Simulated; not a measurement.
Consider the ligand exchange at the Si–O bond: `CC(=O)O[Si](F)(Cl)Cl` + `N=C=O` → `O=C=N[Si](F)(Cl)Cl` + `CC(=O)O`.

Calculated with an electronic-structure code (gas phase, PBE0-D4/def2-TZVP geometries, no zero-point term in ΔE). CCSD(T)/CBS is the MP2 limit (def2-TZVPP, def2-QZVPP) plus CCSD(T) − MP2 in def2-TZVPP, frozen cores. This one scheme is used for every species. One conformer a species, not always the lowest.

```json
{"species": "`CC(=O)O[Si](F)(Cl)Cl`", "CCSD(T)/CBS(def2) energy (Eh)": "-1536.92493"}
{"species": "`N=C=O`", "CCSD(T)/CBS(def2) energy (Eh)": "-168.51995"}
{"species": "`O=C=N[Si](F)(Cl)Cl`", "CCSD(T)/CBS(def2) energy (Eh)": "-1476.57281"}
{"species": "`CC(=O)O`", "CCSD(T)/CBS(def2) energy (Eh)": "-228.87529"}
```

(1) Work out ΔE.

Largest T1 diagnostic among the species: 0.018.

## Answers

(1) ΔE = (-1476.57281) + (-228.87529) − (-1536.92493) − (-168.51995) = -0.00322 Eh = -0.09 eV.

In def2-TZVPP, CCSD(T) changes the Hartree–Fock value by +0.10 eV (the triples alone add +0.02 eV) and MP2 changes it by +0.06 eV. The D4 term adds +0.05 eV with B3LYP and +0.03 eV with PBE0; it sums over pairs of atoms, weighted by their polarisabilities, and B3LYP, whose exchange is more repulsive, gets the larger term.

B3LYP here is the variant with VWN-RPA as its local correlation; programs differ in this.

Wall-clock times of runs on species here (4 to 11 atoms): PBE0-D4/def2-TZVPP single point (4 runs), 1.1 to 8.5 s each on 2 to 4 threads, plus one NVIDIA H100 GPU for one of the runs; PBE0-D4/def2-TZVP vibrational analysis (4 runs), 16 s to 2.8 min each on 2 to 4 threads, plus one NVIDIA H100 GPU for one of the runs. The processor wasn't recorded. Some GPUs were shared with other jobs. The program was a development build.
